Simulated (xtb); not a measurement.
xtb input:

```bash
xtb mol.xyz --gfn 1 --sp --chrg 1 --uhf 1
```
mol.xyz:
```
4

O      1.42178023    -0.15785977    -0.27437465
S      0.12557724    -0.00871813     0.29948988
F     -0.61887949     1.23295668    -0.16291058
F     -0.86817359    -1.07713799    -0.12562729
```

Problem. Which total energy does the run end on?

Solution. -17.88424 Eh (GFN1-xTB).
